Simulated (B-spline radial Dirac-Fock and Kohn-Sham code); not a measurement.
## Form factor and incoherent scattering function of Es¹²⁺

System: Es¹²⁺ in the configuration [Xe] 4f14 5d10 5f5 6s2 6p2.

The computed values come from a radial B-spline solver: Dirac-Fock orbitals of the configuration average with a finite nucleus. f₀ is the Fourier transform of the spherical electron density, S the Waller-Hartree incoherent function, and s = sin θ/λ.

| s (Å⁻¹) | f₀ | S |
| --- | --- | --- |
| 0 | 87.000 | 0.000 |
| 0.05 | 86.544 | 0.438 |
| 0.1 | 85.211 | 1.675 |
| 0.15 | 83.105 | 3.508 |
| 0.2 | 80.378 | 5.686 |
| 0.25 | 77.206 | 7.982 |
| 0.3 | 73.771 | 10.244 |
| 0.35 | 70.233 | 12.398 |
| 0.4 | 66.725 | 14.432 |
| 0.45 | 63.341 | 16.364 |
| 0.5 | 60.141 | 18.218 |
| 0.6 | 54.397 | 21.772 |
| 0.7 | 49.519 | 25.158 |
| 0.8 | 45.387 | 28.366 |
| 0.9 | 41.854 | 31.388 |
| 1 | 38.788 | 34.229 |
| 1.1 | 36.083 | 36.889 |
| 1.2 | 33.654 | 39.348 |
| 1.4 | 29.398 | 43.613 |
| 1.6 | 25.741 | 47.101 |
| 1.8 | 22.611 | 50.066 |
| 2 | 20.013 | 52.716 |
| 2.5 | 15.665 | 58.535 |
| 3 | 13.312 | 63.417 |
| 3.5 | 11.638 | 67.282 |
| 4 | 10.086 | 70.217 |
| 5 | 7.416 | 74.298 |
| 6 | 5.776 | 77.101 |

f₀ starts at the number of electrons, 87, and has fallen to half at s ≈ 0.85 Å⁻¹. The sum of ⟨r²⟩ over the electrons is 24.93 bohr².
